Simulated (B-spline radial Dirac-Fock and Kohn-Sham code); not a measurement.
Auger decay of the N6 hole in At⁵⁺

System: astatine as At⁵⁺, [Xe] 4f14 5d10 6s2, inside a Watson sphere of charge -5 and radius 3 Å (a model of the Madelung potential; inside it an electron's potential energy is raised by 24.0 eV).

Input file task.json (cfg lists n, l and occupation; rrms is the nuclear radius in fm):

```json
{"items": [{
  "Z": 85,
  "q": 5,
  "cfg": [[1, 0, 2], [2, 0, 2], [2, 1, 6], [3, 0, 2], [3, 1, 6], [3, 2, 10], [4, 0, 2], [4, 1, 6], [4, 2, 10], [4, 3, 14], [5, 0, 2], [5, 1, 6], [5, 2, 10], [6, 0, 2]],
  "A": 210,
  "rrms": 5.5391,
  "watson": [-5, 3.0],
  "do": ["binding", "quiet", "decay"],
  "holes": ["K", "L1", "L2", "L3", "M1", "M2", "M3", "M4", "M5", "N1", "N2", "N3", "N4", "N5", "N6", "N7"]
}]}
```

Run with: `python xray_run.py task.json out`

The computed values come from a B-spline atomic structure program: independent-particle rates on relativistic LDA orbitals of the hole state (multipoles up to L = 3, Coulomb Auger matrix elements, transition energies from Dirac-Fock). Kinetic energies are configuration averages from the vacuum level; the two-hole energies are estimated from single-hole states.

```
transition  kinetic energy (eV)  width (meV)  share (%)
   N6-O3P1                26.89         2.66        2.9
   N6-O4O4                67.51         33.1       36.4
   N6-O4O5                71.42         47.6       52.4
   N6-O5O5                75.72         4.17        4.6
   N6-O4P1                104.4         2.69        3.0
   N6-O5P1                108.5        0.646        0.7
```

The listed channels hold 100 % of the non-radiative rate. Summed by principal shells, of 0.0908 eV in all: NOO 93.4 %, NOP 6.6 %.
